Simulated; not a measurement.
Reaction (redistribution): `CCB(C)O` + `B[Si](F)(F)F` → `CCB(C)F` + `B[Si](O)(F)F`

Computed with an electronic-structure code on PBE0-D4/def2-TZVP structures; ΔE is electronic, products minus reactants. CCSD(T)/CBS adds triple-zeta CCSD(T) − MP2 to the extrapolated MP2 energy (def2 sets, frozen cores). Functionals use def2-TZVPP. One conformer a species, not always the lowest.

`CCB(C)O`:

Z-matrix (Å, degrees):
```
C
C 1 1.523
H 1 1.095 2 111.6
H 1 1.095 2 111.7 3 -120.5
H 1 1.092 2 112.2 3 119.9
B 2 1.580 1 116.7 3 60.3
H 2 1.099 1 110.0 3 -177.3
H 2 1.098 1 110.3 3 -63.3
O 6 1.363 2 121.0 1 3.8
C 6 1.569 2 122.0 1 -175.3
H 9 0.962 6 112.7 2 -1.0
H 10 1.097 6 109.0 2 78.9
H 10 1.093 6 112.5 2 -38.3
H 10 1.092 6 112.7 2 -162.2
```

`B[Si](F)(F)F`:

Z-matrix (Å, degrees):
```
Si
F 1 1.583
F 1 1.581 2 106.8
B 1 2.004 2 109.8 3 124.4
F 1 1.582 2 107.7 3 -113.9
H 4 1.193 1 119.2 2 69.2
H 4 1.192 1 122.0 2 -109.9
```

`CCB(C)F`:

Cartesian coordinates in Å:
```
C 1.362 -0.091 1.455
C 0.005 0.114 0.795
B -0.069 -0.102 -0.753
C -1.360 0.070 -1.619
F 1.047 -0.459 -1.398
H 1.319 0.079 2.533
H 1.732 -1.105 1.293
H 2.110 0.590 1.042
H -0.382 1.123 0.999
H -0.753 -0.542 1.247
H -1.573 -0.856 -2.165
H -1.194 0.836 -2.385
H -2.245 0.344 -1.044
```

`B[Si](O)(F)F`:

Z-matrix (Å, degrees):
```
Si
O 1 1.623
F 1 1.593 2 111.1
B 1 2.002 2 109.4 3 120.3
F 1 1.593 2 108.6 3 -114.3
H 2 0.959 1 120.0 3 77.7
H 4 1.193 1 122.2 2 130.7
H 4 1.193 1 119.5 2 -50.0
```

| level | ΔE (eV) |
| --- | --- |
| BLYP-D4 | 0.25 |
| CAM-B3LYP-D4 | 0.24 |
| ωB97X-V | 0.24 |
| B2PLYP | 0.25 |
| PBE-QIDH | 0.26 |
| BLYP | 0.24 |
| BHLYP | 0.22 |
| MP2/def2-QZVPP | 0.30 |

(1) What does CCSD(T)/CBS give? (An estimate is asked.)

Largest T1 diagnostic among the species: 0.012.

Results:

(1) Computed: +0.29 eV. The listed levels differ from it by -0.04, -0.05, -0.05, -0.04, -0.03, -0.05, -0.07, 0.01 eV.

In def2-TZVPP, CCSD(T) changes the Hartree–Fock value by +0.10 eV (the triples alone add +0.01 eV) and MP2 changes it by +0.12 eV. Leaving LDA and LC-ωPBE aside and taking each functional with its dispersion term where it has one, the values, not all of them listed here, spread over 0.05 eV, from BHLYP-D4 to revPBE-D4.

CCSD(T)/CBS has its own doubt, a few kJ/mol and more with outer-core shells, so smaller differences from it don't rank the levels.

Wall times of runs on species here (7 to 14 atoms): revPBE-D4/def2-TZVPP single point (4 runs), 1.6 to 2.1 s each; LC-wPBE/def2-TZVPP single point (2 runs), 2.1 to 2.6 s each; BHLYP-D4/def2-TZVPP single point (4 runs), 2.2 to 3.1 s each; B3LYP-D4/def2-TZVPP single point (4 runs), 3.3 to 4.9 s each; PBE0-D4/def2-TZVP relaxation (4 runs), 19 to 44 s each; PBE0-D4/def2-TZVP vibrational analysis (4 runs), 76 s to 3.1 min each. They ran on 2 to 4 threads of Arm Neoverse V2 or Intel Xeon at 2.6 GHz (where recorded). Some hosts were shared with other jobs. The program was a development build.
